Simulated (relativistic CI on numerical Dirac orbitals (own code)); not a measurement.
Energy levels of Hs LIX

Method of calculation: Dirac-Coulomb-Breit CI, KLI orbitals optimised for each configuration, model QED (radiative potential, 1s self-energy scaled to tabulated hydrogen-like ionisation energies), unscaled Slater integrals (own radial code, finite nucleus).

Configuration list (outside the closed core [Ar] 3d10): 4s2 4p6 4d10 4f4, 4s2 4p6 4d10 4f3 5s, 4s2 4p5 4d10 4f5, 4s2 4p6 4d10 4f2 5s2, 4s 4p6 4d10 4f5, 4s2 4p6 4d10 4f2 5s 5p, 4s2 4p6 4d10 4f3 5d, 4s2 4p6 4d9 4f3 5s2, 4s2 4p6 4d10 4f2 5p2, 4s2 4p6 4d10 4f3 6s. Levels of other configurations are missing.

The lowest level is 4s2 4p6 4d10 4f4 3H_4, with 40 % of that term; Hund's rules for 4s2 4p6 4d10 4f4 give 5I with J = 4, of which the calculation keeps J, while another term leads.

| No. | Configuration | Term | J | E (cm⁻¹) | % | Next component (%) | jj configuration (%) |
| --- | --- | --- | --- | --- | --- | --- | --- |
| 1 | 4s2 4p6 4d10 4f4 | 3H | 4 | 0 | 40 | 35 5I | 4f5/2^4 (97) |
| 2 | 4s2 4p6 4d10 4f4 | 3F | 2 | 59605 | 39 | 17 3D | 4f5/2^4 (99) |
| 3 | 4s2 4p6 4d10 4f4 | 3P | 0 | 190992 | 60 | 26 5D | 4f5/2^4 (98) |
| 4 | 4s2 4p6 4d10 4f4 | 5I | 5 | 249442 | 65 | 28 3H | 4f5/2^3 4f7/2 (98) |
| 5 | 4s2 4p6 4d10 4f4 | 5I | 4 | 282729 | 37 | 19 3F | 4f5/2^3 4f7/2 (96) |
| 6 | 4s2 4p6 4d10 4f4 | 5F | 1 | 298331 | 57 | 36 3D | 4f5/2^3 4f7/2 (99) |
| 7 | 4s2 4p6 4d10 4f4 | 3K | 6 | 302531 | 44 | 24 5I | 4f5/2^3 4f7/2 (95) |
| 8 | 4s2 4p6 4d10 4f4 | 3L | 7 | 309485 | 38 | 33 3K | 4f5/2^3 4f7/2 (97) |
| 9 | 4s2 4p6 4d10 4f4 | 3G | 3 | 314187 | 47 | 20 5F | 4f5/2^3 4f7/2 (99) |
| 10 | 4s2 4p6 4d10 4f4 | 3M | 8 | 314202 | 35 | 27 1L | 4f5/2^3 4f7/2 (99) |
| 11 | 4s2 4p6 4d10 4f4 | 5G | 2 | 318734 | 39 | 17 3D | 4f5/2^3 4f7/2 (99) |
| 12 | 4s2 4p6 4d10 4f4 | 5G | 3 | 327355 | 36 | 33 3F | 4f5/2^3 4f7/2 (99) |
| 13 | 4s2 4p6 4d10 4f4 | 3P | 2 | 341345 | 30 | 20 1D | 4f5/2^3 4f7/2 (97) |
| 14 | 4s2 4p6 4d10 4f4 | 3I | 5 | 363238 | 24 | 23 1H | 4f5/2^3 4f7/2 (97) |
| 15 | 4s2 4p6 4d10 4f4 | 3F | 4 | 399904 | 29 | 26 1G | 4f5/2^3 4f7/2 (97) |
| 16 | 4s2 4p6 4d10 4f4 | 5D | 1 | 429038 | 57 | 42 3P | 4f5/2^3 4f7/2 (98) |
| 17 | 4s2 4p6 4d10 4f4 | 3G | 4 | 456543 | 22 | 20 3H | 4f5/2^3 4f7/2 (90) |
| 18 | 4s2 4p6 4d10 4f4 | 3H | 6 | 457538 | 30 | 24 1I | 4f5/2^3 4f7/2 (96) |
| 19 | 4s2 4p6 4d10 4f4 | 3H | 5 | 490076 | 25 | 25 3G | 4f5/2^3 4f7/2 (87) |
| 20 | 4s2 4p6 4d10 4f4 | 3F | 3 | 491872 | 27 | 19 5D | 4f5/2^3 4f7/2 (91) |
| 21 | 4s2 4p6 4d10 4f4 | 5D | 2 | 493278 | 32 | 17 3P | 4f5/2^3 4f7/2 (89) |
| 22 | 4s2 4p6 4d10 4f4 | 5I | 6 | 530572 | 63 | 23 3K | 4f5/2^2 4f7/2^2 (97) |
| 23 | 4s2 4p6 4d10 4f4 | 5I | 7 | 560574 | 46 | 32 3L | 4f5/2^2 4f7/2^2 (95) |
| 24 | 4s2 4p6 4d10 4f4 | 3M | 8 | 572930 | 39 | 33 3K | 4f5/2^2 4f7/2^2 (97) |
| 25 | 4s2 4p6 4d10 4f4 | 3H | 4 | 582296 | 26 | 21 5F | 4f5/2^2 4f7/2^2 (98) |
| 26 | 4s2 4p6 4d10 4f4 | 5I | 5 | 584081 | 20 | 20 3G | 4f5/2^2 4f7/2^2 (95) |
| 27 | 4s2 4p6 4d10 4f4 | 5F | 2 | 592095 | 60 | 32 1D | 4f5/2^2 4f7/2^2 (99) |
| 28 | 4s2 4p6 4d10 4f4 | 3G | 3 | 596377 | 43 | 27 5F | 4f5/2^2 4f7/2^2 (99) |
| 29 | 4s2 4p6 4d10 4f4 | 3P | 1 | 607591 | 62 | 26 5F | 4f5/2^2 4f7/2^2 (99) |
| 30 | 4s2 4p6 4d10 4f4 | 3M | 9 | 609724 | 73 | 27 3L | 4f5/2^2 4f7/2^2 (100) |

Energies count from the lowest computed level. Filled j subshells are mostly left out of the jj labels.

The mean weight of the leading LS term, summed over parents, in these 30 levels is 41 %, and that of the leading jj configuration (from the same eigenvectors) 97 %, so jj coupling describes them better and the LS labels are nominal.

At this charge energies of transitions that change n are usually good to better than 1 %, and those within a shell (Δn = 0) to a few per cent.

LS names give the leading component of a level, which can be under half, so a name can repeat, a term be missing and a line seem to break the LS rules.

Cost: the calculation behind this took 1.4 s (wall time) on one thread (processor not recorded).
